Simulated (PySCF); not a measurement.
# From a computed spectrum to the compound

A species of 7 atoms with charge 0 has these harmonic modes (PBE0, small Gaussian bases with core potentials, PySCF 2.14.0):

| cm⁻¹ | km/mol | symmetry |
| --- | --- | --- |
| 17 | 49.9 | a2'' |
| 56 | 9.7 | e' |
| 56 | 9.7 | e' |
| 122 | 7.6 | a2'' |
| 123 | 0.0 | e'' |
| 123 | 0.0 | e'' |
| 132 | 0.0 | a2' |
| 184 | 1.4 | e' |
| 184 | 1.4 | e' |
| 414 | 0.0 | a1' |
| 426 | 188.6 | e' |
| 426 | 188.6 | e' |
| 2133 | 748.9 | e' |
| 2133 | 748.9 | e' |
| 2156 | 0.0 | a1' |

Q: Which species is it, and in which structure?

A: Er(NC)3 (singlet in the valence; each metal's 4f electrons, 11 of them, lie in its core potential, out of spins and levels):
```xyz
7

Er    0.0000    0.0000    0.0000
N     2.1726    0.0000    0.0000
C     3.3596    0.0000    0.0000
N    -1.0863    1.8815    0.0000
C    -1.6798    2.9095    0.0000
N    -1.0863   -1.8815    0.0000
C    -1.6798   -2.9095    0.0000
```
Ideal gas at 298.15 K and 1 bar: S = 445.3 J/(mol K), Cp = 123.9 J/(mol K), H − H(0 K) = 29.2 kJ/mol (rigid rotor, harmonic modes, spin degeneracy alone, that of the 4f electrons in the core included; the modes under 60 cm⁻¹ make these uncertain). An lcecp potential fixes the number of 4f electrons, so in runs with it no electron can move into or out of that shell.
 Other answers can fit too; this one was computed.

Cost: the PySCF run behind this (7 atoms in its input) took 48 s on 2 threads of Arm Neoverse V1. The host was shared with other jobs.
